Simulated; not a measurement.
Ideal-gas functions of `BC(F)Cl` at 600 K and 1 bar, from a frequency run at PBE0-D4/def2-TZVP.

Molar mass 80.3 g/mol, point group C1 (symmetry number 1), electronic degeneracy 1, moments of inertia 49.716, 101.313, 135.087 u Å². Harmonic wavenumbers (cm⁻¹, unscaled): 225, 329, 402, 587, 647, 796, 951, 1014, 1077, 1177, 1256, 1391, 2617, 2719, 3161.

Use S(trans) = R[1.5 ln M + 2.5 ln T − 1.1517]; rotational temperatures θ = 24.2544 K / I; S(rot) = R[ln(√π/σ · √(T³/θAθBθC)) + 1.5]; for each mode x = 1.438777 ν̃/T, S = R[x/(eˣ − 1) − ln(1 − e⁻ˣ)] and H = RT x/(eˣ − 1); 1 cm⁻¹ = 0.0119627 kJ/mol; R = 8.31446 J/(mol·K).

Question: By hand: the entropy, in J/(mol·K).

Answer: Translation 178.1. Rotation: θ = 0.4879, 0.2394, 0.1795 K, giving 113.1. Vibration, mode by mode: 13.54, 10.50, 8.93, 6.13, 5.45, 4.10, 3.06, 2.71, 2.41, 1.99, 1.72, 1.32, 0.11, 0.09, 0.04, in all 62.1. Electronic 0.0. Sum 353.3 J/(mol·K).

Question: By hand: H − E and G − E in kJ/mol, counted from the electronic energy.

Answer: Zero-point energy ½ × 18349 × 0.0119627 = 109.8; thermal vibration 21.9; translation, rotation and pV give 4 RT = 20.0. H − E = 151.7 kJ/mol, and G − E = 151.7 − 600 × 353.3/1000 = -60.3 kJ/mol.

Vibration gives 18 % of the entropy. The sum counts one conformer and one mirror image; others add a mixing term.

Wall-clock times of runs on this molecule (7 atoms): PBE0-D4/def2-TZVP relaxation, 24 s; PBE0-D4/def2-TZVP vibrational analysis, 77 s. They ran on 2 threads of Arm Neoverse V1. The hosts were shared, and the program was a development build.
